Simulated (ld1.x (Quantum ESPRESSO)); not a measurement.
Configuration tests for Tc (TM)

- Element: Tc
- Generator: ld1.x (Quantum ESPRESSO) 7.5
- Type: norm-conserving Troullier–Martins (Kleinman–Bylander form)
- Functional: PW91
- Relativity: scalar-relativistic
- Frozen core: [Ar] 3d10
- Valence charge: 15
- Reference configuration: 4s2 4p6 4d5 5s1.75 5p0.25
- Partial waves: 4s (bound): rc 1.45 bohr; 4d (bound): rc 1.35 bohr; 4p (bound): rc 1.40 bohr
- Local potential: the p channel
- Core correction: none

Occupied shells without a wave of their own: 5p, 5s. They enter only through the test configuration that unscreens the potential.

Energies are relative to the spin-unpolarised reference configuration 4s2 4p6 4d5 5s1.75 5p0.25; without spin polarisation the order of configurations can differ from experiment.

| valence configuration | charge | ΔE all-electron (eV) | error AE − PS (meV) |
| --- | --- | --- | --- |
| 4s2 4p6 4d5 5s2 5p0 | 0 | -0.920 | +45 |
| 4s2 4p6 4d5 5s1 5p0 | +1 | 7.298 | -216 |
| 4s2 4p6 4d5 5s0 5p0 | +2 | 22.215 | -617 |
| 4s1 4p6 4d5 5s2 5p0 | +1 | 79.092 | +60 |
| 4s2 4p6 4d4 5s2 5p1 | 0 | 5.694 | +115 |
| 4s2 4p6 4d5 5s1 5p1 | 0 | 2.859 | -145 |
| 4s2 4p6 4d4 5s0 5p0 | +3 | 50.989 | -882 |

Levels in the configuration 4s2 4p6 4d5 5s2 5p0:

```
level  all-electron (eV)  pseudo (eV)
   4s            -73.437      -73.415
   4p            -45.392      -45.372
   4d             -6.709       -6.693
   5s             -5.100       -5.298
```

ld1.x printed “convergence not achieved” for 7 of the counted tests; their residual had stalled under 1e-8, short of the target of 1e-14. The 5p, 5s levels have no wave, so the channel is fitted at the deeper level alone: the likely source of the large errors.

Run time: the run behind this needed 3.6 s of wall time on one thread (processor not recorded).
